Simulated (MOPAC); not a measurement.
A run for MOPAC: PM7 on FGaH4O (SMILES O.[F][GaH2]), a point of a bond scan (R = 2.723 Å).

```
PM7 1SCF PRECISE CHARGE=0 THREADS=1
FGaH4O

Ga     0.35456496 1    -0.41925866 1    -0.04569609 1
H      0.62777610 1    -1.19264869 1     1.27827245 1
H      1.26663665 1    -0.18702205 1    -1.29555498 1
F     -2.29835421 1    -0.21518983 1    -0.62621677 1
O      0.03842161 1     1.62799176 1     0.61154418 1
H     -0.90847460 1     1.59971507 1     0.38587673 1
H      0.44160570 1     2.30195500 1     0.05002015 1
```

Output:

```
*******************************************************************************
 **                                                                           **
 **                              MOPAC v23.2.5                                **
 **                                                                           **
 *******************************************************************************
 ** MOPAC's Digital Object Identifier: https://doi.org/10.5281/zenodo.6511958 **
 **                                                                           **
 ** Please cite the open-source release paper for use of this MOPAC version:  **
 ** J. E. Moussa and J. J. P. Stewart (2026)                                  **
 ** MOPAC: An open-source semiempirical molecular orbital program             **
 ** J. Open Source Softw., 11(119), 8025, https://doi.org/10.21105/joss.08025 **
 *******************************************************************************

                              PM7 CALCULATION RESULTS

 *******************************************************************************
 *  PM7        - The PM7 Hamiltonian to be used
 *
 *
 *
 *                 CHARGE ON SYSTEM = 0
 *
 *
 *
 *  PRECISE    - TIGHTER CRITERIA TO BE USED
 *  1SCF       - DO 1 SCF AND THEN STOP
 *  THREADS=1  - MULTI-THREADING NOT USED
 *  T=         - A TIME OF 172800.0 SECONDS REQUESTED
 *  DUMP=N     - RESTART FILE WRITTEN EVERY 7200.0 SECONDS REQUESTED
 *******************************************************************************
PM7 1SCF PRECISE CHARGE=0 THREADS=1
 FGaH4O

   ATOM   CHEMICAL          X               Y               Z
  NUMBER   SYMBOL      (ANGSTROMS)     (ANGSTROMS)     (ANGSTROMS)

     1      Ga          0.35456496  *  -0.41925866  *  -0.04569609  *
     2       H          0.62777610  *  -1.19264869  *   1.27827245  *
     3       H          1.26663665  *  -0.18702205  *  -1.29555498  *
     4       F         -2.29835421  *  -0.21518983  *  -0.62621677  *
     5       O          0.03842161  *   1.62799176  *   0.61154418  *
     6       H         -0.90847460  *   1.59971507  *   0.38587673  *
     7       H          0.44160570  *   2.30195500  *   0.05002015  *



          CARTESIAN COORDINATES

    NO.       ATOM           X           Y           Z

     1        Ga          0.3546     -0.4193     -0.0457
     2         H          0.6278     -1.1926      1.2783
     3         H          1.2666     -0.1870     -1.2956
     4         F         -2.2984     -0.2152     -0.6262
     5         O          0.0384      1.6280      0.6115
     6         H         -0.9085      1.5997      0.3859
     7         H          0.4416      2.3020      0.0500

 General Reference for PM7:
 "Optimization of Parameters for Semiempirical Methods VI: More Modifications to the
 NDDO Approximations and Re-optimization of Parameters", J. J. P. Stewart, J. Mol. Mod., 1:32, 19 (2013)
 https://link.springer.com/article/10.1007/s00894-012-1667-x

           Empirical Formula: H4 O Ga F  =     7 atoms



      MOLECULAR POINT GROUP   :   C1


      RHF CALCULATION, NO. OF DOUBLY OCCUPIED LEVELS = 10


 -------------------------------------------------------------------------------
 PM7 1SCF PRECISE CHARGE=0 THREADS=1
 FGaH4O



     1SCF WAS SPECIFIED, SO BFGS WAS NOT USED
     SCF FIELD WAS ACHIEVED


                              PM7 CALCULATION
                                                       MOPAC v23.2.5 Linux




          FINAL HEAT OF FORMATION =        -73.75459 KCAL/MOL =    -308.58922 KJ/MOL


          COSMO AREA              =        104.37 SQUARE ANGSTROMS
          COSMO VOLUME            =         85.34 CUBIC ANGSTROMS

          IONIZATION POTENTIAL    =          9.256602 EV
          HOMO LUMO ENERGIES (EV) =         -9.257 -0.268
          NO. OF FILLED LEVELS    =         10
          MOLECULAR WEIGHT        =        108.7644         POINT GROUP:  C1

          MOLECULAR DIMENSIONS (Angstroms)

            Atom       Atom       Distance
            H     7    F     4     3.78163
            H     6    H     3     3.27771
            H     7    H     2     2.78666


          SCF CALCULATIONS        =          1





   ATOM   CHEMICAL          X               Y               Z
  NUMBER   SYMBOL      (ANGSTROMS)     (ANGSTROMS)     (ANGSTROMS)

     1      Ga          0.35456496  *  -0.41925866  *  -0.04569609  *
     2       H          0.62777610  *  -1.19264869  *   1.27827245  *
     3       H          1.26663665  *  -0.18702205  *  -1.29555498  *
     4       F         -2.29835421  *  -0.21518983  *  -0.62621677  *
     5       O          0.03842161  *   1.62799176  *   0.61154418  *
     6       H         -0.90847460  *   1.59971507  *   0.38587673  *
     7       H          0.44160570  *   2.30195500  *   0.05002015  *

                             CARTESIAN COORDINATES

   1   Ga        0.354564960    -0.419258660    -0.045696090
   2    H        0.627776100    -1.192648690     1.278272450
   3    H        1.266636650    -0.187022050    -1.295554980
   4    F       -2.298354210    -0.215189830    -0.626216770
   5    O        0.038421610     1.627991760     0.611544180
   6    H       -0.908474600     1.599715070     0.385876730
   7    H        0.441605700     2.301955000     0.050020150


           Empirical Formula: H4 O Ga F  =     7 atoms



      MOLECULAR POINT GROUP   :   C1


                  EIGENVALUES
 -31.81470 -31.28778 -20.79135 -19.61396 -16.53556 -14.48411 -12.53809  -9.74932
  -9.73441  -9.25660  -0.26841   0.02445   2.16515   2.23029   3.35789   4.62320


              NET ATOMIC CHARGES AND DIPOLE CONTRIBUTIONS

  ATOM NO.   TYPE          CHARGE      No. of ELECS.   s-Pop       p-Pop
    1         Ga           0.546950        2.4531     1.23826     1.21479
    2          H           0.089889        0.9101     0.91011
    3          H           0.070015        0.9300     0.92998
    4          F          -0.865072        7.8651     1.99865     5.86642
    5          O          -0.604415        6.6044     1.79047     4.81394
    6          H           0.400749        0.5993     0.59925
    7          H           0.361885        0.6381     0.63811
 DIPOLE           X         Y         Z       TOTAL
 POINT-CHG.    10.086     1.569     1.652    10.340
 HYBRID        -1.283     0.642    -0.350     1.477
 SUM            8.803     2.211     1.302     9.169


          ATOMIC ORBITAL ELECTRON POPULATIONS

     Atom    s        px        py        pz
    1 Ga   1.23826   0.20163   0.25016   0.76301
    2  H   0.91011
    3  H   0.92998
    4  F   1.99865   1.87620   1.99707   1.99315
    5  O   1.79047   1.46173   1.63255   1.71966
    6  H   0.59925
    7  H   0.63811

 **********************
 *                    *
 * JOB ENDED NORMALLY *
 *                    *
 **********************




 == MOPAC DONE ==
```

The run finished.

Cost: around 0.03 core-seconds (rough).
